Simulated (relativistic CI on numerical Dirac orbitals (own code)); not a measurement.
**Level scheme of Og71+**

Calculated at this level of theory: Dirac-Coulomb-Breit CI, separate exchange-only KLI orbitals for each configuration, QED by a radiative potential, unscaled Slater integrals (own radial code, finite nucleus).

Configurations in the expansion (outside the closed core [Ar] 3d10): 4s2 4p6 4d10 4f, 4s2 4p6 4d9 4f2, 4s2 4p6 4d10 5s, 4s2 4p5 4d10 4f2, 4s2 4p6 4d10 5p, 4s2 4p6 4d9 4f 5s, 4s 4p6 4d10 4f2, 4s2 4p6 4d10 5d, 4s2 4p6 4d9 4f 5p, 4s2 4p6 4d10 5f, 4s2 4p6 4d10 5g, 4s2 4p5 4d10 4f 5s, 4s2 4p6 4d10 6s, 4s2 4p6 4d9 4f 5f, 4s2 4p6 4d10 6p, 4s2 4p6 4d10 6d, 4s2 4p6 4d10 6f, 4s 4p6 4d10 5s2, 4s2 4p5 4d10 4f 5d, 4s2 4p6 4d10 7s. Double excitations out of closed p, d and f shells are left out; levels of such configurations are missing from the list, as are those of other unlisted configurations, and high levels can miss mixing partners.

The lowest level is 4s2 4p6 4d10 4f 2F°_5/2, with 100 % of that term; Hund's rules for 4s2 4p6 4d10 4f give 2F° with J = 5/2, in agreement.

```
No.    Configuration  Term     J   E (Ry)    %  Next component (%)
  1  4s2 4p6 4d10 4f   2F°   5/2   0.0000  100                    
  2  4s2 4p6 4d10 4f   2F°   7/2   4.5374  100                    
  3      4d9 4f2(3H)    4G   5/2  30.4758   33               32 4F
  4      4d9 4f2(3H)    4F   3/2  30.5576   82               15 2D
  5      4d9 4f2(3H)    4G   7/2  30.8614   32               24 2F
  6      4d9 4f2(3H)    2K  13/2  30.9687   44               29 4K
  7      4d9 4f2(3H)    4H   9/2  31.2121   30               24 2G
  8      4d9 4f2(3H)    2I  11/2  31.3812   30               30 4I
  9      4d9 4f2(1D)    2D   5/2  31.4143   26               23 4F
 10      4d9 4f2(3F)    4G   7/2  31.7904   28               26 2F
 11      4d9 4f2(3F)    4D   3/2  31.8233   31               21 2P
 12      4d9 4f2(3F)    4P   1/2  32.0961   50               18 4D
 13      4d9 4f2(3F)    2H   9/2  32.1195   30               28 2G
 14      4d9 4f2(1S)    2D   5/2  33.3892   35               18 4D
 15      4d9 4f2(3H)    4F   7/2  34.8583   40               24 4D
 16      4d9 4f2(3H)    4K  15/2  35.1518   69               26 2K
 17      4d9 4f2(3F)    4G   9/2  35.2320   41               38 4F
 18      4d9 4f2(3H)    4F   5/2  35.2855   48               36 2F
 19      4d9 4f2(3F)    4H  11/2  35.4265   51               28 4G
 20      4d9 4f2(1I)    2G   7/2  35.5190   39               30 4D
 21      4d9 4f2(3F)    4H  13/2  35.5488   35               35 2I
 22      4d9 4f2(3H)    2H   9/2  35.7521   46               31 2G
 23      4d9 4f2(1I)    2L  17/2  35.7805   78               22 4K
 24      4d9 4f2(3H)    4I  13/2  35.8287   41               27 2K
 25      4d9 4f2(3F)    4D   5/2  35.8292   32               31 2F
 26      4d9 4f2(1G)    2H  11/2  35.9015   36               27 2I
 27      4d9 4f2(1G)    2D   3/2  35.9237   53               19 2P
 28      4d9 4f2(3H)    4G   9/2  35.9338   53               21 2H
 29      4d9 4f2(3F)    4F   7/2  35.9405   26               25 2G
 30      4d9 4f2(3F)    2P   1/2  36.0915   45               44 4D
 31      4d9 4f2(3F)    4P   3/2  36.3979   45               32 2D
 32      4d9 4f2(3F)    4H  11/2  36.4068   58               20 2H
 33      4d9 4f2(3P)    4D   7/2  36.6072   34               31 2G
 34      4d9 4f2(1I)    2H   9/2  36.6505   47               33 2G
 35      4d9 4f2(3P)    2D   5/2  36.9289   35               19 4F
 36      4d9 4f2(1I)    2K  15/2  36.9988   66               20 4I
 37      4d9 4f2(3P)    4F   9/2  37.0284   41               28 2G
 38      4d9 4f2(1I)    2I  13/2  37.1643   58               22 2K
 39      4d9 4f2(1I)    2H  11/2  37.2249   51               38 2I
 40      4d9 4f2(3P)    4F   7/2  37.3305   55               31 2F
 41      4d9 4f2(3P)    2P   1/2  37.3353   45               35 4P
 42      4d9 4f2(3P)    2P   3/2  37.4487   34               24 4P
 43      4d9 4f2(3P)    4P   5/2  37.5444   44               36 2F
 44      4d9 4f2(3H)    4G   5/2  38.0447   35               30 2F
 45      4d9 4f2(3P)    2D   3/2  38.7819   43               27 4F
 46      4d9 4f2(1I)    2G   7/2  38.8263   59               23 4H
 47      4d9 4f2(3H)    4K  17/2  39.6454   78               22 2L
 48      4d9 4f2(3H)    2F   7/2  39.9729   55               16 2G
 49      4d9 4f2(3F)    4H  13/2  40.1005   56               40 2I
 50      4d9 4f2(1G)    2H  11/2  40.2158   49               41 4G
 51      4d9 4f2(3H)    4I  15/2  40.4352   60               35 2K
 52      4d9 4f2(1G)    2G   9/2  40.4657   52               31 4F
 53      4d9 4f2(3H)    2H  11/2  40.5720   45               39 4G
 54      4d9 4f2(3F)    2P   3/2  40.6590   43               36 2D
 55      4d9 4f2(3F)    2D   5/2  40.7309   48               26 2F
 56      4d9 4f2(3H)    4H  13/2  41.3097   50               40 2I
 57      4d9 4f2(1D)    2F   7/2  41.5169   51               23 4D
 58      4d9 4f2(1D)    2G   9/2  41.5844   46               39 4F
 59      4d9 4f2(3P)    2P   1/2  41.8970   54               27 2S
 60      4d9 4f2(1D)    2P   3/2  42.0323   43               34 2D
 61      4d9 4f2(3H)    2G   9/2  42.2467   33               28 4F
 62      4d9 4f2(1S)    2D   5/2  42.9013   52               20 2F
 63      4d9 4f2(3H)    2F   7/2  42.9263   28               21 4F
 64      4d9 4f2(1S)    2D   5/2  43.2176   44               19 4D
 65      4d9 4f2(3H)    4K  11/2  44.8985   64               31 2I
 66      4d9 4f2(1D)    2F   5/2  45.4368   48               31 4G
 67      4d9 4f2(3H)    4I   9/2  45.5968   48               41 2H
 68      4d9 4f2(3F)    4H   7/2  45.9500   47               44 2G
 69      4d9 4f2(3F)    2P   1/2  46.2436   56               23 4D
 70      4d9 4f2(1S)    2D   3/2  47.7279   46               34 4F
```

Energies count from the lowest computed level; ° marks odd parity. Percentages are summed over parent terms; the parents shown are those of the largest component, closed shells are left out there.

The mean weight of the leading LS term, summed over parents, in these 70 levels is 48 %, and that of the leading jj configuration (from the same eigenvectors) 98 %, so jj coupling describes them better and the LS labels are nominal.

At this charge energies of transitions that change n are usually good to better than 1 %, and those within a shell (Δn = 0) to a few per cent.

LS names give the leading component of a level, which can be under half, so a name can repeat, a term be missing and a line seem to break the LS rules.

Timing: the run behind this took 1.6 s of wall time on one thread of Arm Neoverse V2. The host was shared, so the time is rough.
